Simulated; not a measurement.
Reactions of Cl3In, SMILES `[Cl][In]([Cl])[Cl]`.

Program: an electronic-structure code. Geometries: PBE0-D4/def2-TZVP. ΔE: electronic, gas phase. CCSD(T)/CBS adds triple-zeta CCSD(T) − MP2 to the extrapolated MP2 energy (def2 sets, frozen cores). This one scheme is used for every species, atoms too. DFT in def2-TZVPP. B3LYP here is the variant with VWN-RPA as its local correlation; programs differ in this. Open shells (•) are unrestricted, without spin–orbit coupling. Spin–orbit coupling would lower the free atoms: a little for Cl; strongly for In. def2 core potentials past Kr. Bonds to Br, I, In, Zn, Zr are less sure, by a few kJ/mol each and by 10 to 20 or more in all where they break to atoms, as the def2 sets lack core-valence functions. Scalar relativity is left out up to krypton. Each species was taken in one conformer, which may not be the lowest.

```
                                                                                                   reaction  CCSD(T)/CBS(def2) (eV)
                                                                         `[Cl][In]([Cl])[Cl]` → 3 Cl• + In•                   10.41
                    `[Cl][In]([Cl])[Cl]` + `C[O][Al]([F])[O]C` → `C[O][In]([Cl])[Cl]` + `C[O][Al]([F])[Cl]`                    0.51
                                          `[Cl][In]([Cl])[Cl]` + `CC(C)N` → `CC(C)[NH][In]([Cl])[Cl]` + HCl                    0.87
`[Cl][In]([Cl])[Cl]` + `C[N](C)[Zr]([NH2])([F])[Cl]` → `C[N](C)[In]([Cl])[Cl]` + `[NH2][Zr]([F])([Cl])[Cl]`                       ?
                                                      `[Cl][In]([Cl])[Cl]` + HI → `[Cl][In]([Cl])[I]` + HCl                       ?
                                             `[Cl][In]([Cl])[Cl]` + `CCNC` → `C[NH][In]([Cl])[Cl]` + `CCCl`                    0.90
                      `[Cl][In]([Cl])[Cl]` + `C#C[Si](F)(Cl)Cl` → `C#[C][In]([Cl])[Cl]` + `F[Si](Cl)(Cl)Cl`                       ?
                       `[Cl][In]([Cl])[Cl]` + `[CH3][Zn][CH2]S` → `[SH][In]([Cl])[Cl]` + `[CH3][Zn][CH2]Cl`                    0.29
                                      `[Cl][In]([Cl])[Cl]` + `CSB(C)Br` → `C[S][In]([Cl])[Cl]` + `CB(Cl)Br`                    0.24
                                                    `[Cl][In]([Cl])[Cl]` + HBr → `[Cl][In]([Cl])[Br]` + HCl                   -0.23
```

Fill in the missing values. (An estimate is asked.)

The program gave: `[Cl][In]([Cl])[Cl]` + `C[N](C)[Zr]([NH2])([F])[Cl]` → `C[N](C)[In]([Cl])[Cl]` + `[NH2][Zr]([F])([Cl])[Cl]`: +0.03 eV; `[Cl][In]([Cl])[Cl]` + HI → `[Cl][In]([Cl])[I]` + HCl: -0.41 eV; `[Cl][In]([Cl])[Cl]` + `C#C[Si](F)(Cl)Cl` → `C#[C][In]([Cl])[Cl]` + `F[Si](Cl)(Cl)Cl`: +0.26 eV.

Largest T1 diagnostic: 0.016, for `[NH2][Zr]([F])([Cl])[Cl]`.

Wall-clock times of runs on species here (2 to 15 atoms): PBE0-D4/def2-TZVPP single point (26 runs), 0.2 to 11 s each on 2 to 4 threads, plus one NVIDIA H100 GPU for 3 of the runs; PBE0-D4/def2-TZVP relaxation (26 runs), 0.65 to 99 s each on 2 to 4 threads, plus one NVIDIA H100 GPU for 3 of the runs; CCSD(T)/def2-TZVPP single point (24 runs), 0.25 s to 4 min each on 2 to 4 threads, plus one NVIDIA H100 GPU for 4 of the runs; PBE0-D4/def2-TZVP vibrational analysis (22 runs), 1.5 s to 3.3 min each on 2 to 4 threads, plus one NVIDIA H100 GPU for 2 of the runs. They ran on various AMD EPYC, Arm Neoverse and Intel Xeon processors (where recorded). Some hosts and some GPUs were shared with other jobs. The program was a development build.
